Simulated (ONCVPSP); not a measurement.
# Building the ONCV potential for No (Z = 102) (PW91, scalar-relativistic).

ONCVPSP 4.0.1 input, shortened (lines: element, Z, core and valence counts, functional; n l f; lmax; l rc ep ncon nbas qcut; lloc lpopt rc5 dvloc0; l nproj debl; icmod fcfact rcfact), PW91, scalar-relativistic:

```
  No 102.00   13    4  -109134      upf
    1    0    2.00
    2    0    2.00
    2    1    6.00
    3    0    2.00
    3    1    6.00
    3    2   10.00
    4    0    2.00
    4    1    6.00
    4    2   10.00
    4    3   14.00
    5    0    2.00
    5    1    6.00
    5    2   10.00
    5    3   14.00
    6    0    2.00
    6    1    6.00
    7    0    2.00
    3
    0    2.30    0.00    4    9    4.20
    1    1.85    0.00    4    8    7.20
    2    2.35    0.22    5    9    3.80
    3    1.25    0.00    5   10   14.00
    4    2    1.00    3.00
    0    2    3.80
    1    2    1.40
    2    2    0.70
    3    1    1.00
    0    0.00    0.00
```

In the d channel the program set the typed energies aside and used 0.050, 0.750 Ha.

(1) Estimate the cutoffs (Ha) at which the residual kinetic energy of the hardest occupied pseudo-wave falls to 1 and 0.1 mHa per electron.

(2) Does the potential have ghost states?

(3) Which valence shell sets the plane-wave cutoff?

Answers

(1) 78 Ha and 87 Ha.

(2) No bound ghost flagged; GHOST(+) flagged for s at 35.4 eV, p at 201.7 eV.

(3) 5f: 78 Ha for 1 mHa per electron, against 18 Ha for 6p.

Its largest configuration-test error is -13 meV (5f14 6s2 6p6 7s0). 1 of 4 tests not solved or not reliable.

Time and hardware: the ONCVPSP run behind this needed 6.6 s of wall time on one thread (processor not recorded).
